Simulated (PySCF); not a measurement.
This PySCF input asks for the NMR shieldings of C₃H₁₀AlBS₂; the geometry comes from GFN2-xTB.

```python
import basis_set_exchange as bse
import numpy as np
from pyscf import gto, dft
from pyscf.prop import nmr

atoms = """
B     2.485426   -0.570481   -0.588465
C     2.768213   -0.087868    0.856612
S     1.049093   -0.728186    0.804801
Al    0.512454    1.127070   -0.398230
S    -1.220179    1.167878   -1.729131
C    -2.143210   -0.327340   -1.139465
C    -2.737582   -0.114150    0.236749
H     2.138068    0.320580   -1.378677
H     2.852308   -1.590008   -1.023349
H     3.344509   -0.680509    1.555477
H     2.795619    0.970091    1.118141
H     1.174069    2.379484    0.172029
H    -1.462741   -1.180910   -1.144621
H    -2.919425   -0.482519   -1.886987
H    -1.939963    0.039116    0.971092
H    -3.387341    0.758229    0.242304
H    -3.316317   -0.988447    0.530152
"""
names = dict.fromkeys(["B", "C", "S", "Al", "H"], "pcSseg-1")
basis = {el: gto.basis.parse(bse.get_basis(n, elements=[el], fmt="nwchem")) for el, n in names.items()}
mol = gto.M(atom=atoms, basis=basis, charge=0, verbose=0)
mf = dft.RKS(mol, xc="PBE0")
mf.grids.level = 2
mf.grids.alignment = dft.numint.BLKSIZE   # the property module wants whole blocks of grid points
mf.conv_tol = 1e-9
mf.kernel()

calc = nmr.RKS(mf)   # GIAO
C = mf.mo_coeff
Co = C[:, mf.mo_occ > 0]
resp = mf.gen_response(singlet=True, hermi=2)
def vind(x):   # induced exchange potential for any number of trial vectors
    d = np.einsum("pi,xij,qj->xpq", C, 2 * x.reshape(-1, C.shape[1], Co.shape[1]), Co, optimize=True)
    return np.einsum("xpq,pi,qj->xij", resp(d - d.transpose(0, 2, 1)), C, Co, optimize=True).ravel()
mo1, _ = nmr.rhf.solve_mo1(calc, with_cphf=vind)
sigma = calc.kernel(mo1)
for i, s in enumerate(sigma):   # ppm
    print("%2d %-2s %9.2f" % (i, mol.atom_pure_symbol(i), np.trace(s) / 3))
```

Q: What are the results?

A: 
```
 0 B     131.49
 1 C     166.27
 2 S     933.00
 3 Al    394.27
 4 S     585.01
 5 C     157.70
 6 C     159.47
 7 H      30.34
 8 H      29.28
 9 H      29.46
10 H      29.97
11 H      28.04
12 H      28.80
13 H      29.13
14 H      30.66
15 H      30.11
16 H      30.15
```

These numbers come from an equivalent density-fitted implementation of the same equations, which agrees with the script to about 0.01 ppm for H and up to a few tenths of a ppm for heavy atoms, so last digits may differ.

Size and cost of the density-fitted run: 190 basis functions, 31 s wall time on 1 thread of an Arm Neoverse V2, shared host; peak memory 0.9 GiB.
